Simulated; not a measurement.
Reactions of `C=N[SiH](C)[SiH3]`.

Calculated with an electronic-structure code (gas phase, PBE0-D4/def2-TZVP geometries, no zero-point term in ΔE). CBS: MP2 limit from def2 TZ/QZ plus the TZ coupled-cluster correction, frozen cores. This one scheme is used for every species. Functionals use def2-TZVPP. B3LYP here is the variant with VWN-RPA as its local correlation; programs differ in this. For Ga, Ge outer-core shells are correlated without core-valence functions, which leaves a few kJ/mol of doubt a bond. Scalar relativity is left out up to krypton. One conformer a species, not always the lowest.

| reaction | B3LYP-D4 (kcal/mol) | ωB97M-V (kcal/mol) | ωB97X-V (kcal/mol) |
| --- | --- | --- | --- |
| `C=N[SiH](C)[SiH3]` + `[CH3][GeH2][CH3]` → `C=N[SiH2]C` + `[CH3][GeH]([CH3])[SiH3]` | -4.4 | -5.1 | -4.2 |
| `C=N[SiH](C)[SiH3]` + `CB(Cl)Cl` → `C=N[SiH]([SiH3])Cl` + `CB(C)Cl` | -8.0 | -7.8 | -7.8 |
| `C=N[SiH](C)[SiH3]` + `[OH][Ga]([OH])[F]` → `[OH][Ga]([F])[O][SiH3]` + `C=N[SiH2]C` | -24.1 | -25.1 | -24.1 |
| `C=N[SiH](C)[SiH3]` + H₂O → `C[SiH](O)[SiH3]` + `C=N` | -11.4 | -12.1 | -12.4 |
| `C=N[SiH](C)[SiH3]` + `N[CH2][GeH3]` → `N[CH2][GeH2][SiH3]` + `C=N[SiH2]C` | -5.5 | -6.3 | -5.4 |
| `C=N[SiH](C)[SiH3]` + `BCBN` → `C[SiH]([SiH3])BN` + `BCN=C` | 29.1 | 30.2 | 28.4 |
| `C=N[SiH](C)[SiH3]` + `BCO[SiH3]` → `B[SiH](C)[SiH3]` + `C=NCO[SiH3]` | 19.1 | 19.8 | 18.3 |
| `C=N[SiH](C)[SiH3]` + `C[O][AlH][SH]` → `CO[SiH](C)[SiH3]` + `C=[N][AlH][SH]` | 1.9 | 1.9 | 1.9 |
| `C=N[SiH](C)[SiH3]` + `CO[SiH](O)O` → `CO[SiH](O)O[SiH3]` + `C=N[SiH2]C` | -25.7 | -26.3 | -25.3 |
| `C=N[SiH](C)[SiH3]` + `C1[SiH2]N[SiH2]1` → `[SiH3]C1[SiH2]N[SiH2]1` + `C=N[SiH2]C` | -4.4 | -6.4 | -5.0 |

Task: Give the CCSD(T)/CBS values in the same order. (An estimate is asked.)

Result: the program gave: -4.8, -7.8, -24.6, -11.4, -5.8, 29.6, 18.6, 2.3, -25.9, -5.8 kcal/mol.

Largest T1 diagnostic: 0.014, for `[OH][Ga]([OH])[F]`.

Wall-clock times of runs on species here (3 to 15 atoms): PBE0-D4/def2-TZVPP single point (27 runs), 0.2 to 7 s each on 2 to 4 threads, plus one NVIDIA H100 GPU for 3 of the runs; PBE0-D4/def2-TZVP vibrational analysis (18 runs), 0.8 s to 4.2 min each on 2 to 4 threads. They ran on various AMD EPYC, Arm Neoverse and Intel Xeon processors (where recorded). Some hosts and some GPUs were shared with other jobs. The program was a development build.
